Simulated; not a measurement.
Question: The mean radii <r> (bohr) of the occupied orbitals of an atom or ion are listed with their occupations. Calculated with a radial shooting solver on a logarithmic mesh with Libxc functionals: Dirac Kohn-Sham, BLYP, spin-unpolarised, spherical densities, point nucleus.

orbital  occ.      <r>
1s1/2       2  0.01455
2s1/2       2  0.06041
2p1/2       2  0.04920
2p3/2       4  0.05890
3s1/2       2   0.1571
3p1/2       2   0.1480
3p3/2       4   0.1655
3d3/2       4   0.1431
3d5/2       6   0.1484
4s1/2       2   0.3436
4p1/2       2   0.3429
4p3/2       4   0.3786
4d3/2       4   0.3779
4d5/2       6   0.3889
4f5/2       6   0.3851
4f7/2       8   0.3907
5s1/2       2   0.7320
5p1/2       2   0.7680
5p3/2       4   0.8495
5d3/2       4   0.9796
5d5/2       6    1.011
6s1/2       2    1.677
6p1/2       2    1.918
6p3/2       4    2.182
7s1/2       2    4.741

Name the element and its charge. Open shells, if any, fill j = l - 1/2 first.

Answer: Z = 88, radium, charge 0: Ra in [Rn] 7s2. The 1s radius gives Z: for a bare nucleus <r> = (2 gamma + 1)/(2Z) with gamma = sqrt(1 - (Z/c)^2), 0.01439 bohr for Z = 88, and screening makes it slightly larger (0.01455 here). The occupations add up to 88, and the charge is Z minus that.

Cost: the run behind this took 0.2 s (wall time) on one thread (processor not recorded).
